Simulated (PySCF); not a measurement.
# Correlation energy of Lr⁹⁴⁺ (lawrencium, charge +94)

Starting occupation: [He] 2s2 2p5, 2p1/2 with m_j = -1/2, +1/2, 2p3/2 with m_j = -1/2, +1/2, +3/2. Calculation: PySCF 2.14, in an even-tempered Gaussian basis (16 s from 100 bohr⁻², ratio 2.4; 14 p from 130 bohr⁻², ratio 2.4; 5 d from 440 bohr⁻², ratio 2.6; 4 f from 660 bohr⁻², ratio 2.6); X2C-1e with screened-nucleus spin-orbit coupling, Gaussian nucleus. Frozen: nothing; 9 electrons correlated; the 26 highest virtual spinors left out.

MP2 pair energies summed by pair of shells (mhartree):

```
       pair  energy  share (%)
1s1/2-1s1/2  -95.65       19.2
2p1/2-2p3/2  -90.77       18.2
2p3/2-2s1/2  -66.71       13.4
2p3/2-2p3/2  -55.01       11.0
2p1/2-2s1/2  -47.84        9.6
1s1/2-2s1/2  -37.22        7.5
1s1/2-2p1/2  -33.42        6.7
2p1/2-2p1/2  -30.92        6.2
1s1/2-2p3/2  -21.96        4.4
2s1/2-2s1/2  -19.77        4.0
```

Total MP2 correlation energy: -499.28 mhartree.

At this charge the one-electron X2C treatment keeps the bare 1/r₁₂, with no two-electron picture change or Breit term. That inflates the 1s pair energies well beyond their four-component values.

Run time: the PySCF run behind this took 0.53 s of wall time on one thread of AMD EPYC 7R43. The host was shared with other jobs, which can slow a run. Work shared with other runs, such as the integrals, isn't counted.
